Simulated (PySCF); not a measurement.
IPb (SMILES [I][Pb+]), charge +1, singlet, at a GFN2-xTB geometry (such geometries of metal compounds can be far from the true shape) (core potentials on I, Pb).

The PySCF input:
```python
from pyscf import gto, scf, dft

mol = gto.Mole()
mol.atom = '''
    Pb   -0.00000000   -0.00000000   -1.03909116
    I     0.00000000    0.00000000    1.60765047
'''
mol.basis = 'def2-tzvp'
mol.ecp = {'I': 'def2-tzvp', 'Pb': 'def2-tzvp'}
mol.charge = 1
mol.verbose = 4
mol.build()

mf = dft.RKS(mol)
mf.xc = 'revpbe'
mf = mf.density_fit(auxbasis='def2-universal-jkfit')
mf.kernel()
```

Question: What does this run give for the total energy, nuclear repulsion energy, Mulliken (on the basis functions themselves) charges in atom order, HOMO-LUMO gap, number of basis functions?

Answer: 
| Item | Result |
|---|---|
| total energy | -490.5109 Eh |
| nuclear repulsion energy | 109.9644 Eh |
| Mulliken (on the basis functions themselves) charges in atom order | Pb1 0.96, I2 0.04 |
| HOMO-LUMO gap | 3.05 eV |
| number of basis functions | 100 |
